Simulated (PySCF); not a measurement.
## How methods differ on the excitation energy of Po²⁺

Po²⁺ [Xe] 4f14 5d10 6s2 6p2 (3P) → Po²⁺ [Xe] 4f14 5d10 6s1 6p2 6d1 (high-spin determinant), as a difference of total energies. Calculation: PySCF 2.14, in aug-cc-pwCVTZ-DK3 (11s10p8d5f1g, 125 functions); the spin-free X2C one-electron Hamiltonian (Gaussian nucleus). Correlated levels: valence: [Xe] 4f14 5d10 frozen; valence and next inner shell: [Kr] 4d10 4f14 frozen. The calculations carry no spin-orbit coupling.

```
                                method  excitation energy (eV)
                                   UHF                  21.538
                                   LDA                  23.663
                                   PBE                  23.218
                                  PBE0                  23.034
                                r2SCAN                  23.185
                         MP2 (valence)                  22.210
                     SCS-MP2 (valence)                  22.576
    MP2 (valence and next inner shell)                  23.516
SCS-MP2 (valence and next inner shell)                  23.617
```

Q: How much does correlation contribute at MP2 (valence and next inner shell)?

A: 23.516 − (21.538) = 1.978 eV, measured against UHF.

Spin-orbit coupling is strong in these open shells (close to jj coupling). The scalar numbers leave it out and a first-order estimate fails, so it can dominate the gap to the real levels.

The promoted electron is Rydberg-like, and one or two diffuse shells describe it only roughly, which tends to raise the upper state.

One determinant can mix LS terms or lose the atom's symmetry, so its energy needn't be that of a pure term.
